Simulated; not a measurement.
A set of 12 reactions (silylene loss), with CCSD(T)/CBS values in kJ/mol:

| reaction | ΔE |
| --- | --- |
| `[SiH3]C[AsH][SiH3]` → `[SiH3]C[AsH2]` + `[SiH2]` | 263.0 |
| `N[SiH]([SiH3])CCl` → `N[SiH2]CCl` + `[SiH2]` | 231.7 |
| `C=C[SiH](C)O[SiH3]` → `C=C[SiH](C)O` + `[SiH2]` | 344.2 |
| `CO[SiH3]` → CH₃OH + `[SiH2]` | 322.4 |
| `C[Si](N)(O)[SiH3]` → `C[SiH](N)O` + `[SiH2]` | 227.9 |
| `N[SiH2][Se][SiH3]` → `N[SiH2][SeH]` + `[SiH2]` | 303.9 |
| `CCCO[SiH3]` → `CCCO` + `[SiH2]` | 324.2 |
| `[OH][Al]([SiH3])[Cl]` → `[OH][AlH][Cl]` + `[SiH2]` | 245.7 |
| `OB(O)O[SiH3]` → `OB(O)O` + `[SiH2]` | 324.7 |
| `[SiH3][SiH2][SiH]1[CH2][AlH]1` → `[SiH3][SiH]1[CH2][AlH]1` + `[SiH2]` | 245.4 |
| `BN([SiH3])[SiH2]C` → `BN[SiH2]C` + `[SiH2]` | 278.9 |
| `OC/C(O)=N\[SiH3]` → `N=C(O)CO` + `[SiH2]` | 284.0 |

Isolated molecules relaxed with PBE0-D4/def2-TZVP; ΔE leaves out vibrations. CCSD(T)/CBS is the MP2 limit (def2-TZVPP, def2-QZVPP) plus CCSD(T) − MP2 in def2-TZVPP, frozen cores. This one scheme is used for every species. Functionals use def2-TZVPP. B3LYP here is the variant with VWN-RPA as its local correlation; programs differ in this. For As, Se outer-core shells are correlated without core-valence functions, which leaves a few kJ/mol of doubt a bond. Scalar relativity is left out up to krypton. Each species was taken in one conformer, which may not be the lowest.

(1) Give the mean, mean absolute and largest difference (level minus CCSD(T)/CBS, kJ/mol) for: PBE-D4, r2SCAN-D4, PBE0-D4, B3LYP-D4, ωB97M-V, PBE, r2SCAN, MP2/def2-TZVPP, SCS-MP2/def2-TZVPP, HF/def2-QZVPP, MP2/def2-QZVPP, SCS-MP2/def2-QZVPP, HF/CBS(def2), MP2/CBS(def2). (Estimate.)

The largest T1 diagnostic in the set is 0.014, for `[SiH2]` (customary mark 0.02).

CCSD(T)/CBS is a level of theory with its own doubt, and the functionals carry their triple-zeta basis error, so these figures describe this set and don't rank the functionals.

Answers

(1) Computed: 
```csv
level,mean,mean absolute,largest
PBE-D4,2.7,10.0,18.1
r2SCAN-D4,20.4,20.4,24.9
PBE0-D4,11.3,11.3,21.5
B3LYP-D4,-3.3,3.3,-7.7
ωB97M-V,-6.7,6.7,-10.0
PBE,-6.3,11.1,-21.2
r2SCAN,17.9,17.9,22.1
MP2/def2-TZVPP,12.7,12.7,16.9
SCS-MP2/def2-TZVPP,0.9,4.8,7.4
HF/def2-QZVPP,-16.5,16.9,-31.0
MP2/def2-QZVPP,17.2,17.2,21.5
SCS-MP2/def2-QZVPP,5.5,6.4,11.6
HF/CBS(def2),-16.4,16.9,-31.0
MP2/CBS(def2),19.9,19.9,25.4
```

Wall-clock times of runs on species here (3 to 16 atoms): PBE-D4/def2-TZVPP single point (25 runs), 0.3 to 7 s each on 2 to 4 threads, plus one NVIDIA H100 GPU for 4 of the runs; r2SCAN-D4/def2-TZVPP single point (25 runs), 0.55 to 10 s each on 2 to 4 threads, plus one NVIDIA H100 GPU for 4 of the runs; MP2/def2-QZVPP single point (20 runs), 3.6 to 46 s each on 2 to 4 threads, plus one NVIDIA H100 GPU for 4 of the runs; PBE0-D4/def2-TZVP vibrational analysis (16 runs), 0.9 s to 7.6 min each on 2 to 4 threads, plus one NVIDIA H100 GPU for 2 of the runs. They ran on various AMD EPYC, Arm Neoverse and Intel Xeon processors (where recorded). Some hosts and some GPUs were shared, so the times are rough. The program was a development build.
